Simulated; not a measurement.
Reaction (ligand exchange at the Si–N bond): `BN(C)[SiH2][SiH3]` + H–F → `F[SiH2][SiH3]` + `BNC`

Program: an electronic-structure code. Geometries: PBE0-D4/def2-TZVP. ΔE: electronic, gas phase. CBS: MP2 limit from def2 TZ/QZ plus the TZ coupled-cluster correction, frozen cores. This one scheme is used for every species. DFT in def2-TZVPP. B3LYP here is the variant with VWN-RPA as its local correlation; programs differ in this. HSE06 is defined as in plane-wave codes. Each species was taken in one conformer, which may not be the lowest.

```tsv
level	ΔE (kJ/mol)	difference from CCSD(T)/CBS
LDA (SPW92)	-80.3	1.3
PBE-D4	-83.3	-1.7
revPBE-D4	-75.9	5.7
BLYP-D4	-89.7	-8.1
r2SCAN-D4	-91.8	-10.2
B97M-V	-95.6	-14.0
PBE0-D4	-82.3	-0.7
B3LYP-D4	-90.3	-8.7
r2SCANh-D4	-90.5	-8.9
r2SCAN0-D4	-88.8	-7.2
BHLYP-D4	-92.3	-10.7
CAM-B3LYP-D4	-95.7	-14.1
ωB97X-V	-90.6	-9.0
ωB97M-V	-87.9	-6.3
B2PLYP	-97.4	-15.8
PBE-QIDH	-84.1	-2.5
PBE	-94.3	-12.7
revPBE	-100.5	-18.9
BLYP	-111.9	-30.3
r2SCAN	-95.0	-13.4
PBE0	-92.1	-10.5
B3LYP	-107.9	-26.3
r2SCANh	-94.0	-12.4
r2SCAN0	-92.6	-11.0
HSE06	-91.7	-10.1
BHLYP	-107.2	-25.6
CAM-B3LYP	-106.0	-24.4
LC-ωPBE	-94.3	-12.7
MP2/def2-SVP	-81.6	0.0
CCSD/def2-SVP	-87.4	-5.8
CCSD(T)/def2-SVP	-83.9	-2.3
HF/def2-TZVPP	-114.3	-32.7
MP2/def2-TZVPP	-77.1	4.5
SCS-MP2/def2-TZVPP	-85.7	-4.1
CCSD/def2-TZVPP	-86.4	-4.8
CCSD(T)/def2-TZVPP	-81.3	0.3
HF/def2-QZVPP	-115.9	-34.3
MP2/def2-QZVPP	-77.8	3.8
SCS-MP2/def2-QZVPP	-86.4	-4.8
CCSD/CBS(def2)	-86.7	-5.1
CCSD(T)/CBS	-81.6	0
```

Problem. What do rigid-rotor, harmonic-oscillator terms from PBE0-D4/def2-TZVP frequencies (298.15 K, 1 bar) make of the CCSD(T)/CBS value? (Estimate.)

Solution. The calculation gave: ΔZPE = +7.6 kJ/mol, ΔH = -77.1 kJ/mol, ΔS = 30 J/(mol·K), ΔG = -85.9 kJ/mol.

Largest T1 diagnostic among the species: 0.013.

In def2-TZVPP, CCSD(T) changes the Hartree–Fock value by +33.0 kJ/mol (the triples alone add +5.1 kJ/mol) and MP2 changes it by +37.2 kJ/mol. From BLYP to BHLYP (50 % exact exchange), in def2-TZVPP and without D4, ΔE moves by +4.8 kJ/mol.

CCSD(T)/CBS has its own doubt, a few kJ/mol and more with outer-core shells, so smaller differences from it don't rank the levels.

Wall times of runs on species here (2 to 15 atoms): CCSD(T)/def2-QZVPP single point, 0.75 s on 2 threads; BHLYP-D4/def2-TZVPP single point (4 runs), 0.2 to 4.9 s each on 2 to 4 threads; B3LYP-D4/def2-TZVPP single point (4 runs), 0.25 to 8 s each on 2 to 4 threads; r2SCAN-D4/def2-TZVPP single point (4 runs), 0.5 to 7 s each on 2 to 4 threads; wB97M-V/def2-TZVPP single point (4 runs), 0.55 to 18 s each on 2 to 4 threads; PBE0-D4/def2-TZVP vibrational analysis (4 runs), 1.2 s to 4.5 min each on 2 to 4 threads. They ran on Arm Neoverse V1 or Arm Neoverse V2 (where recorded). Some hosts were shared with other jobs. The program was a development build.
